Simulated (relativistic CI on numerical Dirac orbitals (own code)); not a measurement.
Fm XLV: computed level list

These numbers are calculated, not measured: Dirac-Coulomb-Breit CI, separate exchange-only KLI orbitals for each configuration, model QED, unscaled Slater integrals (own radial code, finite nucleus).

Configuration list (outside the closed core [Ar] 3d10): 4s²4p⁶4d¹⁰4f¹⁰, 4s²4p⁶4d⁹4f¹¹, 4s²4p⁶4d¹⁰4f⁹5s, 4s²4p⁶4d⁸4f¹², 4s²4p⁶4d¹⁰4f⁸5s², 4s²4p⁵4d¹⁰4f¹¹, 4s²4p⁶4d¹⁰4f⁹5p, 4s²4p⁶4d¹⁰4f⁸5s5p, 4s²4p⁶4d⁹4f¹⁰5s, 4s²4p⁴4d¹⁰4f¹², 4s4p⁶4d¹⁰4f¹¹, 4s²4p⁵4d⁹4f¹², 4p⁶4d¹⁰4f¹², 4s4p⁶4d⁹4f¹², 4p⁶4d¹⁰4f¹¹5s, 4p⁶4d¹⁰4f¹¹5p. Levels of other configurations are missing.

The lowest level is 4s²4p⁶4d¹⁰4f¹⁰ ⁵I8, with 55 % of that term; Hund's rules for 4s²4p⁶4d¹⁰4f¹⁰ give ⁵I with J = 8, in agreement.

```
No.   Configuration  Term   J  E (cm⁻¹)   %  Landé g   jj configuration (%)
  1  4s²4p⁶4d¹⁰4f¹⁰    ⁵I   8         0  55    1.175           4f7/2^4 (95)
  2  4s²4p⁶4d¹⁰4f¹⁰    ³G   5     53934  47    1.170           4f7/2^4 (97)
  3  4s²4p⁶4d¹⁰4f¹⁰    ³D   2     62069  29    1.178           4f7/2^4 (99)
  4  4s²4p⁶4d¹⁰4f¹⁰    ³H   6     89172  48    1.163           4f7/2^4 (88)
  5  4s²4p⁶4d¹⁰4f¹⁰    ³F   4    103253  50    1.189           4f7/2^4 (92)
  6  4s²4p⁶4d¹⁰4f¹⁰    ³F   4    110918  37    1.118           4f7/2^4 (93)
  7  4s²4p⁶4d¹⁰4f¹⁰    ⁵I   7    150531  76    1.133   4f5/2^5 4f7/2^5 (96)
  8  4s²4p⁶4d¹⁰4f¹⁰    ¹D   2    151337  28    1.176           4f7/2^4 (84)
  9  4s²4p⁶4d¹⁰4f¹⁰    ⁵I   8    182938  36    1.093   4f5/2^5 4f7/2^5 (92)
 10  4s²4p⁶4d¹⁰4f¹⁰    ⁵F   5    200720  37    1.131   4f5/2^5 4f7/2^5 (95)
 11  4s²4p⁶4d¹⁰4f¹⁰    ³G   4    204201  37    1.060   4f5/2^5 4f7/2^5 (98)
 12  4s²4p⁶4d¹⁰4f¹⁰    ⁵G   6    208814  44    1.200   4f5/2^5 4f7/2^5 (90)
 13  4s²4p⁶4d¹⁰4f¹⁰    ⁵F   3    214378  44    1.221   4f5/2^5 4f7/2^5 (98)
 14  4s²4p⁶4d¹⁰4f¹⁰    ³D   1    215003  53    0.562   4f5/2^5 4f7/2^5 (99)
 15  4s²4p⁶4d¹⁰4f¹⁰    ⁵S   2    217696  36    1.313   4f5/2^5 4f7/2^5 (95)
 16  4s²4p⁶4d¹⁰4f¹⁰    ³L   9    218898  80    1.084  4f5/2^5 4f7/2^5 (100)
 17  4s²4p⁶4d¹⁰4f¹⁰    ³P   0    230209  55                    4f7/2^4 (79)
 18  4s²4p⁶4d¹⁰4f¹⁰    ⁵G   5    231991  49    1.234   4f5/2^5 4f7/2^5 (92)
 19  4s²4p⁶4d¹⁰4f¹⁰    ³I   7    236889  47    1.055   4f5/2^5 4f7/2^5 (95)
 20  4s²4p⁶4d¹⁰4f¹⁰    ³F   3    246105  44    1.036   4f5/2^5 4f7/2^5 (96)
 21  4s²4p⁶4d¹⁰4f¹⁰    ³M  10    246170  84    1.077   4f5/2^5 4f7/2^5 (98)
 22  4s²4p⁶4d¹⁰4f¹⁰    ⁵D   4    246300  32    1.129   4f5/2^5 4f7/2^5 (91)
 23  4s²4p⁶4d¹⁰4f¹⁰    ¹I   6    262142  31    1.014   4f5/2^5 4f7/2^5 (95)
 24  4s²4p⁶4d¹⁰4f¹⁰    ³G   5    267792  26    1.016   4f5/2^5 4f7/2^5 (94)
 25  4s²4p⁶4d¹⁰4f¹⁰    ⁵D   3    273575  41    1.269   4f5/2^5 4f7/2^5 (94)
 26  4s²4p⁶4d¹⁰4f¹⁰    ³H   4    279205  35    0.992   4f5/2^5 4f7/2^5 (96)
 27  4s²4p⁶4d¹⁰4f¹⁰    ³I   6    280959  28    1.057   4f5/2^5 4f7/2^5 (87)
 28  4s²4p⁶4d¹⁰4f¹⁰    ¹D   2    281306  26    1.093   4f5/2^5 4f7/2^5 (88)
 29  4s²4p⁶4d¹⁰4f¹⁰    ¹L   8    289111  40    1.034   4f5/2^5 4f7/2^5 (91)
 30  4s²4p⁶4d¹⁰4f¹⁰    ¹K   7    306521  41    1.038   4f5/2^5 4f7/2^5 (91)
 31  4s²4p⁶4d¹⁰4f¹⁰    ⁵D   1    310548  45    1.362   4f5/2^5 4f7/2^5 (90)
 32  4s²4p⁶4d¹⁰4f¹⁰    ³F   2    313129  58    0.863   4f5/2^5 4f7/2^5 (89)
 33  4s²4p⁶4d¹⁰4f¹⁰    ¹G   4    318708  32    0.997   4f5/2^5 4f7/2^5 (86)
 34  4s²4p⁶4d¹⁰4f¹⁰    ³G   3    319259  41    0.934   4f5/2^5 4f7/2^5 (89)
 35  4s²4p⁶4d¹⁰4f¹⁰    ⁵I   6    326967  58    1.094   4f5/2^4 4f7/2^6 (92)
 36  4s²4p⁶4d¹⁰4f¹⁰    ³H   5    332099  45    1.037   4f5/2^5 4f7/2^5 (89)
 37  4s²4p⁶4d¹⁰4f¹⁰    ⁵I   5    355924  32    1.108   4f5/2^4 4f7/2^6 (89)
 38  4s²4p⁶4d¹⁰4f¹⁰    ⁵I   4    366329  30    0.987   4f5/2^4 4f7/2^6 (90)
 39  4s²4p⁶4d¹⁰4f¹⁰    ⁵F   2    368678  63    1.019   4f5/2^4 4f7/2^6 (96)
 40  4s²4p⁶4d¹⁰4f¹⁰    ³K   8    369771  38    1.024   4f5/2^4 4f7/2^6 (96)
 41  4s²4p⁶4d¹⁰4f¹⁰    ³I   7    369796  37    1.049   4f5/2^4 4f7/2^6 (89)
 42  4s²4p⁶4d¹⁰4f¹⁰    ³G   3    378801  35    1.014   4f5/2^4 4f7/2^6 (94)
 43  4s²4p⁶4d¹⁰4f¹⁰    ³P   1    383349  50    1.025   4f5/2^4 4f7/2^6 (86)
 44  4s²4p⁶4d¹⁰4f¹⁰    ³G   4    384167  27    1.116   4f5/2^5 4f7/2^5 (48)
 45  4s²4p⁶4d¹⁰4f¹⁰    ³P   0    384682  90            4f5/2^4 4f7/2^6 (67)
```

Energies count from the lowest computed level. Filled j subshells are mostly left out of the jj labels.

The mean weight of the leading LS term, summed over parents, in these 45 levels is 44 %, and that of the leading jj configuration (from the same eigenvectors) 91 %, so jj coupling describes them better and the LS labels are nominal.

At this charge energies of transitions that change n are usually good to better than 1 %, and those within a shell (Δn = 0) to a few per cent.

LS names give the leading component of a level, which can be under half, so a name can repeat, a term be missing and a line seem to break the LS rules.

Timing: the calculation behind this took 21 s on one thread (processor not recorded).
